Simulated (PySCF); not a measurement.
**Broadened absorption spectrum of C5H6O2S2**

C₅H₆O₂S₂.
SMILES: `CS(=O)(=O)c1cccs1`

Level of theory: TDDFT wB97X-D/def2-SVPD, vertical, gas phase, core orbitals frozen in the response in PySCF 2.14.0, density-fitted response routines. The structure is a single GFN2-xTB conformer in the gas phase; no vibrational or solvent corrections. Torsions of this conformer, `[CH3:1][S:2](=[O:3])(=[O:4])[c:5]1[cH:6][cH:7][cH:8][s:9]1`: C1–S2–C5–C6 116°.

Each state is given a Gaussian of 0.4 eV full width at half maximum, with ε(max) = 2.175×10⁸ f / Δν̃ (Δν̃ the width in cm⁻¹). The width is an assumption, not a result. The curve ends short of the highest state used, and states not computed would add to its high-energy end.

```tsv
λ (nm)	ε (L mol⁻¹ cm⁻¹)
180.3	101
182.3	127
184.3	182
186.2	248
188.2	307
190.2	330
192.2	310
194.2	266
196.2	244
198.1	311
200.1	579
202.1	1188
204.1	2274
206.1	3903
208.0	5889
210.0	8228
212.0	10514
214.0	12440
216.0	13776
218.0	14398
219.9	14290
221.9	13477
223.9	12050
225.9	10193
227.9	8139
229.8	6221
231.8	4423
233.8	2964
235.8	1873
237.8	1118
239.8	632
241.7	350
243.7	179
245.7	87
247.7	41
249.7	18
```

Question: Where are the band maxima, and which computed states make them?

Answer: 219 nm (5.67 eV), ε about 14000, made up of S1 (54%) and S2 (46%); 190 nm (6.52 eV), ε about 330, made up of S3 (69%) and S5 (23%) (ε in L mol⁻¹ cm⁻¹; maxima over ε = 5, shares over 10%). The states used: S1 5.57 eV (f 0.139); S2 5.79 eV (f 0.128); S3 6.49 eV (f 0.0034); S4 6.54 eV (f 0.0004); S5 6.60 eV (f 0.0013); S6 7.00 eV (f 0.0009); S7 7.38 eV (f 0.0090); S8 7.48 eV (f 0.0031).

Question: Coming from long wavelengths, where does ε first pass 100 L mol⁻¹ cm⁻¹?

Answer: At about 245 nm (5.05 eV), 0.51 eV below S1.

Question: What would ε be at 5.67 eV, the highest of these maxima, with half the width (0.2 eV)?

Answer: About 15000 L mol⁻¹ cm⁻¹ against 14400, a factor of about 1.0; a lone state at its own centre would give exactly 2.

Question: On this curve, what absorbance would a 10⁻³ mol/L sample give at 222 nm over a 1 cm path?

Answer: 222 nm is 5.585 eV, where ε is about 13000 L mol⁻¹ cm⁻¹, so A = ε c l ≈ 13 (Beer–Lambert, with the gas-phase spectrum and the assumed width).

Cost: the TDDFT wB97X-D/def2-SVPD run behind this (15 atoms in its input) took 57 s of wall time on one thread (processor not recorded).
